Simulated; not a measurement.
The numbers below are computed, except where a source is named.
The mean radii <r> (bohr) of the occupied orbitals of an atom or ion are listed with their occupations. Code: a radial shooting solver on a logarithmic mesh with Libxc functionals. Model: scalar-relativistic Kohn-Sham, r2SCAN, spin-polarised, spherical densities, finite nucleus; meta-GGA in the generalised Kohn-Sham scheme; Fermi nuclear charge, rms radius of each element as measured or else 0.836 A^(1/3) + 0.57 fm.

orbital  occ.      <r>
1s down     1  0.01366
1s up       1  0.01366
2s up       1  0.05731
2s down     1  0.05731
2p up       3  0.05339
2p down     3  0.05339
3s up       1   0.1474
3s down     1   0.1472
3p up       3   0.1514
3p down     3   0.1511
3d up       5   0.1377
3d down     5   0.1374
4s up       1   0.3095
4s down     1   0.3103
4p up       3   0.3285
4p down     3   0.3294
4d up       5   0.3329
4d down     5   0.3342
4f up       7   0.3138

Name the element and its charge. Open shells, if any, are filled with parallel spins first.

Answer. Z = 92, uranium, charge +39: U39+ in [Kr] 4d10 4f7. The 1s radius gives Z: for a bare nucleus <r> = (2 gamma + 1)/(2Z) with gamma = sqrt(1 - (Z/c)^2), 0.01349 bohr for Z = 92, and screening makes it slightly larger (0.01366 here). The occupations add up to 53, and the charge is Z minus that.

Timing: the calculation behind this took 0.24 s (wall time) on one thread (processor not recorded).
